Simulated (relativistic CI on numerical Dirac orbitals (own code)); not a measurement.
Fm³⁺: O4,5 absorption edge

Computed with this model: Dirac-Coulomb-Breit CI, separate exchange-only KLI orbitals for each configuration, model QED (radiative potential, 1s self-energy scaled to tabulated hydrogen-like ionisation energies), valence Slater integrals scaled by 0.8, multiplet model of core-to-valence dipole absorption; configurations [Rn] 5f11 → [Xe] 4f14 5d9 5f12 6s2 6p6; 10 K; Lorentzian 0.6 eV and Gaussian 0.3 eV FWHM. Energies are those of the free ion, without screening or charge transfer. The branching ratio is the share of the lower-energy edge in the whole absorption, uncertain by about 0.02 where the edges overlap. S is read from ⟨S²⟩ = S(S + 1).

Field parameters in Wybourne normalisation; cubic f-shell fields have B⁴₄ = √(5/14) B⁴₀ and B⁶₄ = −√(7/2) B⁶₀. The field is a parameter set, without covalency.

Computed curve for Oh, B40 = 6210, B60 = 1860 cm⁻¹, scaled to 100 at the maximum (points under 2 are left out and the grid is thinned):

(Energy (eV), Intensity): (131.8, 2.1), (132.2, 3.6), (132.6, 8.5), (133.1, 11.9), (133.5, 8.2), (133.9, 7.7), (134.3, 10.3), (134.8, 28.5), (135.2, 78.8), (135.6, 63.3), (136.0, 35.0), (136.5, 45.3), (136.9, 22.5), (137.3, 11.0), (137.7, 8.6), (138.1, 9.7), (138.6, 20.9), (139.0, 51.0), (139.4, 60.9), (139.8, 33.2), (140.3, 15.0), (140.7, 12.8), (141.1, 18.0), (141.5, 44.4), (142.0, 92.0), (142.4, 38.3), (142.8, 18.4), (143.2, 14.1), (143.6, 17.5), (144.1, 47.8), (144.5, 100.0), (144.9, 49.5), (145.3, 17.2), (145.8, 7.3), (146.2, 4.6), (146.6, 3.2), (147.0, 2.3), (154.5, 3.3), (154.9, 5.4), (155.3, 2.5)

The ground state has S = 1.42, and the centroid lies at 140.16 eV.
